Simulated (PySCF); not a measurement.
Lowest singlet excitation (eV) of eight silicon and germanium compounds: TDDFT-PBE beside TDDFT-CAM-B3LYP, computed with PySCF for isolated molecules in the bases named; differences from unrounded values. The eight are the first of their class met in an unordered collection, after screening for sound electronic states; none was chosen by its value. Each molecule has one DFT geometry for both levels.

| molecule | basis | TDDFT-CAM-B3LYP |
|---|---|---|
| CH4ClFOSi, SMILES OC[Si@@H](F)Cl | def2-SVPD | 6.45 |
| C2H5ClOSi, SMILES C=CO[SiH2]Cl | def2-SVPD | 6.31 |
| Si(CF3)(Cl)2(H) (CHCl₂F₃Si), SMILES FC(F)(F)[SiH](Cl)Cl | def2-SVPD | 7.75 |
| ClH₆NSi₃, SMILES Cl[SiH]1[SiH2]N[SiH2]1 | def2-SVPD | 5.13 |
| trifluorosilylmethanol (CH3F3OSi), SMILES OC[Si](F)(F)F | def2-SVPD | 6.93 |
| Ge(H)2(vinyl)(NH2) (C2H7GeN), SMILES C=[CH][GeH2][NH2] | def2-SVPD | 5.88 |
| Si(H)3(OAc) (C2H6O2Si), SMILES CC(=O)O[SiH3] | def2-SVPD | 5.83 |
| C3H5ClOSi, SMILES [Si@@H]1(COC=C1)Cl | def2-SVPD | 5.92 |

Estimate the TDDFT-PBE values and say how TDDFT-PBE differs from TDDFT-CAM-B3LYP over the set. (Estimate from the structure and the level; the computed values follow.)


```csv
molecule,TDDFT-PBE,difference
"CH4ClFOSi, SMILES OC[Si@@H](F)Cl",5.58,-0.88
"C2H5ClOSi, SMILES C=CO[SiH2]Cl",4.98,-1.34
"Si(CF3)(Cl)2(H) (CHCl₂F₃Si), SMILES FC(F)(F)[SiH](Cl)Cl",6.67,-1.07
"ClH₆NSi₃, SMILES Cl[SiH]1[SiH2]N[SiH2]1",4.63,-0.50
"trifluorosilylmethanol (CH3F3OSi), SMILES OC[Si](F)(F)F",6.04,-0.88
"Ge(H)2(vinyl)(NH2) (C2H7GeN), SMILES C=[CH][GeH2][NH2]",4.54,-1.34
"Si(H)3(OAc) (C2H6O2Si), SMILES CC(=O)O[SiH3]",5.53,-0.31
"C3H5ClOSi, SMILES [Si@@H]1(COC=C1)Cl",5.31,-0.61
```
TDDFT-PBE lies below TDDFT-CAM-B3LYP in 8 and above it in 0 of the eight; the mean signed difference is -0.87 and the largest -1.34 eV.
